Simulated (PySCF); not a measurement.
From one molecule to another.

First species: C4HF3N2O2.
SMILES: `O=Cc1nnc(C(F)(F)F)o1`

Second species: trimethyl phosphate, C3H9O4P.
Atom-mapped SMILES: `[CH3:1][O:2][P:3](=[O:4])([O:5][CH3:6])[O:7][CH3:8]` (hydrogens: H9, H10, H11 on C1; H12, H13, H14 on C6; H15, H16, H17 on C8)

Levels: CAM-B3LYP/def2-SVPD for dipole moment, HOMO energy, LUMO energy, HOMO–LUMO gap, static isotropic polarisability and electronic spatial extent ⟨r²⟩ about the centre of nuclear charge; TDDFT CAM-B3LYP/def2-SVPD for lowest singlet excitation; TDA CAM-B3LYP/def2-SVPD for lowest triplet excitation (Tamm–Dancoff). Geometries: GFN2-xTB. Each species is one conformer at its optimised geometry, gas phase, non-relativistic unless stated. Electronic properties by PySCF.

Dipoles, sizes and rotational constants follow the conformer. The torsions of the flexible species, by atom-mapped SMILES:
- `[O:1]=[CH:2][c:3]1[n:4][n:5][c:6]([C:7]([F:8])([F:9])[F:10])[o:11]1`: O1–C2–C3–N4 180°, N5–C6–C7–F8 0°
- `[CH3:1][O:2][P:3](=[O:4])([O:5][CH3:6])[O:7][CH3:8]`: C1–O2–P3–O4 -40°, O2–P3–O5–C6 87°, O2–P3–O7–C8 -167°

Values for the first species:

```
Dipole moment                                                     : 0.83 D
HOMO energy                                                       : -10.42 eV
LUMO energy                                                       : -2.25 eV
HOMO–LUMO gap                                                     : 8.17 eV
Lowest singlet excitation                                         : 3.72 eV
Lowest triplet excitation (Tamm–Dancoff)                          : 3.16 eV
Static isotropic polarisability                                   : 68.2 au
Electronic spatial extent ⟨r²⟩ about the centre of nuclear charge : 1759 bohr²
```

Estimate the same properties for the second species, and the change in each.

```
                                                         property       first      second  second less first
                                                    dipole moment      0.83 D      0.65 D            -0.18 D
                                                      HOMO energy   -10.42 eV   -10.08 eV           +0.34 eV
                                                      LUMO energy    -2.25 eV     1.14 eV           +3.39 eV
                                                    HOMO–LUMO gap     8.17 eV    11.22 eV           +3.05 eV
                                        lowest singlet excitation     3.72 eV     8.25 eV           +4.53 eV
                         lowest triplet excitation (Tamm–Dancoff)     3.16 eV     7.97 eV           +4.81 eV
                                  static isotropic polarisability     68.2 au     71.9 au            +3.7 au
electronic spatial extent ⟨r²⟩ about the centre of nuclear charge  1759 bohr²  1125 bohr²         -634 bohr²
```

On the first: The polarisability is 10.11 Å³ as a volume (1 au = 0.148185 Å³), or 0.83 au for each of the 82 electrons. The principal polarisabilities are 44.9, 67.0 and 92.8 au; their mean is the isotropic value.

On the second: No computed singlet falls in the visible range (750 to 380 nm, 1.65 to 3.26 eV); S1 lies 4.99 eV above its blue end. A dipole of 0.65 D is allowed in C3, and pure rotational transitions are dipole-allowed.

Of two timed runs behind this (TDDFT CAM-B3LYP/def2-SVPD; inputs of 12 to 17 atoms), the shorter took 64 s of wall time and the longer 98 s, on one thread of Arm Neoverse V1 (where recorded). Some hosts were shared with other jobs.
